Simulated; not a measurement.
The gradient vanishes at this geometry of W(O)2(OH)2 (point group C1).

```xyz
7

W      0.2372     0.1353    -0.0861
O      0.0976    -0.6602     1.6328
O      1.8765     0.2107    -0.5872
O     -0.7805     1.7167    -0.3226
H     -0.4643     2.5457    -0.7178
O     -0.6122    -1.6200    -0.2746
H     -0.3542    -2.3284     0.3557
```
Charge 0, spin multiplicity 3.

Q: Minimum or saddle, according to PBE-D3(BJ)/def2-TZVP with def2 ECPs, unrestricted?

A: Minimum. Vibrational wavenumbers (cm⁻¹): 135, 159, 193, 246, 309, 349, 355, 538, 595, 681, 699, 733 (the lowest ones). The finite-difference Hessian keeps the D3 coordination weights fixed. Another start of this set ends 3.50 kJ/mol lower at this level (four-coordinate with largest angles of 136° and 136°; that end against this one: O–W 1.80/1.91 against 1.72/1.90/1.96 Å; sorted bond angles differing by up to 20°; H–O–W–O torsions 18/82/137° against 2/32/73/133/140/145°, perhaps another electronic state; C2). At this point <S²> = 2.01. Spin–orbit coupling is left out, which matters for heavy atoms. The multiplicity was held at 3; other spin states were not compared, and one may lie lower.
